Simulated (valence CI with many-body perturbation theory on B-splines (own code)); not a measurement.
The numbers below are computed, except where a source is named.
Run record, Fr48+

Level of theory: configuration interaction combined with many-body perturbation theory (CI+MBPT): three valence electrons over a frozen Dirac-Fock core [Kr], a basis of 7 s, 7 p, 8 d, 6 f, 4 g, 1 h functions for each j, with the one-electron correlation potential Σ1 (screened to all orders), the two-electron term Σ2, the three-electron term Σ3, Breit, model QED; selected single and double excitations, second order for the rest, scaled by the run's own slope (own B-spline code, finite nucleus).

Command, and the settings that its task file holds:

```sh
python run_cv.py task.json out
```

```
atom Fr  Z=87  mass_number=223  rms_radius_fm=5.6951
core [Kr]
valence 4d3
avg = 1
basis = M
beyond = 1
breit = 1
cap = 32000
capref = 2200
cscale = 1
de = 0.0
dress = 0
eps = 2e-08
extrap = 1
h = 0.27
hh = 1
l2 = 3
lcore = 6
maxit = 60
n2 = 5
natural = 1
nlev = 190
nno = [4, 4, 5, 4, 3, 1]
nroot = 40
nsp = [3, 3, 3, 2, 1, 0]
pt2 = 1
qed = 1
rpa = 1
s1 = 1
s2 = 1
s3 = 1
screen = 1
tol = 2e-05
whole = 1
```

It took 42 s on 1 thread of Intel(R) Xeon(R) Processor @ 2.30GHz (shared host).

Log. The first blocks belong to the next ion, which gives the ionisation energy. Fields: 2J, parity (1 odd), roots, reference size, generating configurations, candidates as configurations/state functions, variational space P, stored matrix elements, Davidson steps; e2 is the range of second-order energies in hartree. The first line gives the box (bohr), its intervals, the orbitals and the steps of their self-consistent field. Window is the range of levels sought, series limit the energy at which the first omitted orbital would enter, core excitation an estimate of the first excitation out of the core, left out the lowest levels not solved, and shifts from estimates the range by which levels moved from their first estimate, all in cm⁻¹.

```
rmax 3.0 intervals 57 orbitals 59 references ['4d3', '4d2 4f', '4d 4f2', '4d2 5s', '4f3'] scf 3 t 0.9
2J=4 par=0 roots 2 ref 43 generators 2 cand 639/639 P 551/551 nnz 0 it 0
2J=4 par=0 roots 2 ref 43 generators 5 cand 131/131 P 613/613 nnz 0 it 0
   second order: generators 8 cand 69/69 e2 -0.00000 -0.00000
2J=0 par=0 roots 2 ref 13 generators 3 cand 207/207 P 207/207 nnz 0 it 0
2J=0 par=0 roots 2 ref 13 generators 4 cand 13/13 P 219/219 nnz 0 it 0
   second order: generators 6 cand 1/1 e2 -0.00000 -0.00000
reference levels 1507, estimated 100, window 2680667 1/cm; series limit 13340303, core excitation 1675417
2J=3 par=0 roots 5 ref 104 generators 7 cand 2272/5693 P 1293/3410 nnz 3e+06 it 4
2J=3 par=0 roots 5 ref 104 generators 10 cand 1945/4874 P 1531/4057 nnz 3.9e+06 it 4
   second order: generators 10 cand 1707/4227 e2 -0.00001 -0.00000
2J=5 par=0 roots 5 ref 126 generators 4 cand 1746/5187 P 1293/4006 nnz 4.3e+06 it 4
2J=5 par=0 roots 5 ref 126 generators 8 cand 2053/6343 P 1567/4846 nnz 5.7e+06 it 4
   second order: generators 9 cand 1779/5503 e2 -0.00001 -0.00000
2J=9 par=0 roots 3 ref 107 generators 3 cand 700/1838 P 1092/3212 nnz 3e+06 it 4
2J=9 par=0 roots 3 ref 107 generators 8 cand 1988/6162 P 1289/3842 nnz 4e+06 it 4
   second order: generators 9 cand 1791/5532 e2 -0.00001 -0.00000
2J=7 par=0 roots 3 ref 123 generators 2 cand 862/2416 P 1195/3676 nnz 3.7e+06 it 3
2J=7 par=0 roots 3 ref 123 generators 6 cand 2094/6906 P 1452/4503 nnz 5.2e+06 it 4
   second order: generators 7 cand 1837/6079 e2 -0.00001 -0.00000
2J=1 par=0 roots 2 ref 59 generators 2 cand 677/1055 P 1075/1752 nnz 0 it 4
2J=1 par=0 roots 2 ref 59 generators 6 cand 1752/2858 P 1316/2163 nnz 0 it 4
   second order: generators 7 cand 1511/2447 e2 -0.00000 -0.00000
2J=11 par=0 roots 1 ref 75 generators 1 cand 702/1670 P 771/2026 nnz 0 it 4
2J=11 par=0 roots 1 ref 75 generators 3 cand 1887/5257 P 969/2567 nnz 1.9e+06 it 4
   second order: generators 4 cand 1689/4716 e2 -0.00001 -0.00001
2J=7 par=1 roots 8 ref 150 generators 6 cand 2618/7957 P 1893/6397 nnz 7.1e+06 it 6
2J=7 par=1 roots 8 ref 150 generators 8 cand 1398/4207 P 2646/8689 nnz 1.2e+07 it 4
   second order: generators 8 cand 645/1915 e2 -0.00001 -0.00000
2J=9 par=1 roots 6 ref 128 generators 6 cand 2336/6737 P 1878/5857 nnz 6e+06 it 4
...
2J=11 par=1 roots 4 ref 95 generators 5 cand 1082/2727 P 2067/5888 nnz 6.2e+06 it 4
   second order: generators 7 cand 595/1416 e2 -0.00001 -0.00000
2J=13 par=1 roots 3 ref 59 generators 4 cand 1028/2471 P 1444/3475 nnz 2.3e+06 it 3
2J=13 par=1 roots 3 ref 59 generators 4 cand 651/1554 P 1741/4245 nnz 3.4e+06 it 3
   second order: generators 7 cand 1059/2972 e2 -0.00000 -0.00000
2J=15 par=1 roots 1 ref 34 generators 2 cand 434/971 P 857/1765 nnz 0 it 3
2J=15 par=1 roots 1 ref 34 generators 2 cand 274/624 P 1007/2108 nnz 0 it 3
   second order: generators 4 cand 464/963 e2 -0.00000 -0.00000
left out: unestimated 4685590, estimated 2835210, shifts from estimates -16 to 12
operators 3.6
```

The Davidson iterations converged.

No measured spectrum was set against this ion. As an estimate, large intervals hold to a few tenths of a per cent, small ones and those within an open d or f shell to about a per cent. The list stops below the first excitations out of the core.

```yaml
Valence_energy: -298.3095 hartree
Ionisation_energy: "2633.6 eV (NIST: 2631 ± 4 eV (theoretical))"
Reference_configurations_for_the_orbitals: 4d3, 4d2 4f, 4d 4f2, 4d2 5s, 4f3
Radial_orbitals: 59
Box_radius: 3.047 bohr
Largest_variational_space: 8689
Lowest_levels: (4d3/2^3) J=3/2 0, (4d3/2^2 4d5/2) J=5/2 [a] 319950, (4d3/2^2 4d5/2) J=3/2 342190, (4d3/2^2 4d5/2) J=9/2 362240, (4d3/2^2 4d5/2) J=7/2 362250, (4d3/2^2 4d5/2) J=1/2 364110, (4d3/2^2 4d5/2) J=5/2 [b] 455760, (4d3/2 4d5/2^2) J=7/2 [a] 675170, (4d3/2 4d5/2^2) J=9/2 695860, (4d3/2 4d5/2^2) J=3/2 [a] 712190, (4d3/2 4d5/2^2) J=1/2 724330, (4d3/2 4d5/2^2) J=5/2 [a] 726940, (4d3/2 4d5/2^2) J=11/2 733790, (4d3/2 4d5/2^2) J=5/2 [b] 765110 cm⁻¹
```

Levels are named by their leading jj configuration (3d3/2^4 stands for four electrons in 3d with j = 3/2), which in mixed levels can hold well under half, so a name can repeat and another be missing. Letters in brackets count levels of one name in rising energy.
